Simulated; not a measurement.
Results of a calculation; reference values are marked as such.
Valence configurations of Pa III (all share [Rn]). Level of theory: scalar-relativistic Kohn-Sham, r2SCAN, spin-unpolarised, spherical densities, finite nucleus; meta-GGA in the generalised Kohn-Sham scheme; Fermi nuclear charge, rms radius 5.6995 fm (a radial shooting solver on a logarithmic mesh with Libxc functionals). Energies are relative to 5f2 6d1; eigenvalues in eV.

| valence | E (eV) | e(5f) | e(6d) | e(7p) | e(7s) |
|---|---|---|---|---|---|
| 5f2 6d1 | 0.000 | -14.590 | -13.625 | - | - |
| 5f1 6d1 7p1 | 7.142 | -20.664 | -16.916 | -11.447 | - |
| 5f2 7p1 | 4.331 | -17.389 | - | -11.062 | - |
| 6d3 | 5.848 | - | -16.129 | - | - |
| 5f1 6d1 7s1 | 2.141 | -19.424 | -16.049 | - | -15.837 |
| 5f3 | -0.206 | -11.788 | - | - | - |
| 5f2 7s1 | -0.297 | -16.171 | - | - | -15.087 |
| 5f0.5 6d1 7s1.5 | 4.374 | -22.013 | -17.262 | - | -16.760 |
| 5f1.5 6d1.5 | 0.728 | -16.117 | -14.255 | - | - |
| 5f1.5 6d1 7p0.5 | 3.060 | -17.574 | -15.285 | -10.539 | - |

NIST lists [Rn] 5f2 6d1 as the ground configuration; this level of theory puts 5f2 7s1 lower, by 0.297 eV. The energies are those of spherical spin-averaged densities, not of single terms.

Cost: 10 timed runs behind this took 0.11 to 0.13 s of wall time each (median 0.12 s), on one thread (processor not recorded).
